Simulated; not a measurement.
Question: The table gives one normalised radial function P(r) = r R(r) of At62+ in [Ar] 3d5 (r in bohr). All-electron calculation, non-relativistic Kohn-Sham, PBE, spin-polarised, spherical densities, point nucleus; open shells are filled with parallel spins first (spin-orbit coupling, left out, can overturn this in heavy ions); relativity is left out, which matters for an element this heavy. Program: a radial shooting solver on a logarithmic mesh with Libxc functionals.

r           P
0.001208   0.1759
0.001362   0.1956
0.001523   0.2157
0.001717   0.2391
0.001936   0.2643
0.002183   0.2915
0.002461   0.3205
0.002775   0.3512
0.003104   0.3811
0.0035     0.4142
0.003946   0.4478
0.004449   0.4811
0.005016   0.5133
0.00561    0.5413
0.006326   0.5675
0.007132   0.5880
0.008042   0.6007
0.009067   0.6031
0.01014    0.5936
0.01143    0.5678
0.01289    0.5231
0.01454    0.4564
0.01639    0.3655
0.01833    0.2575
0.02067    0.1171
0.0233    -0.0466
0.02628   -0.2286
0.02963   -0.4201
0.0334    -0.6086
0.03736   -0.7667
0.04212   -0.8980
0.0475    -0.9676
0.05355   -0.9533
0.06038   -0.8371
0.06753   -0.6288
0.07614   -0.3034
0.08585    0.1038
0.0968     0.5469
0.1091     0.9592
0.1221     1.2458
0.1376     1.3724
0.1552     1.2534
0.175      0.8687
0.1973     0.2550
0.2207    -0.4396
0.2488    -1.1816
0.2805    -1.7730
0.3163    -2.0948
0.3566    -2.0994
0.4021    -1.8272
0.4497    -1.4213
0.5071    -0.9516
0.5717    -0.5520
0.6446    -0.2744
0.7268    -0.1153
0.8129    -0.0434
0.9166    -0.0125
1.033     -0.0029

Which n and l does it have? It may be an empty orbital.

Answer: n = 4, l = 0: the number of nodes gives n - l - 1 = 3, the rise at small r (about r^(l+1)) gives l, and the extent must fit the shell. The curve is that of 4s up; the table hardly tells the two spins apart. 4s up (empty): eigenvalue -3834.3 eV, 3 radial nodes at r = 0.0226, 0.0834, 0.206 bohr, <r> = 0.333 bohr, 90 % of the charge inside 0.468 bohr.

The run behind this took 0.15 s of wall time on one thread (processor not recorded).
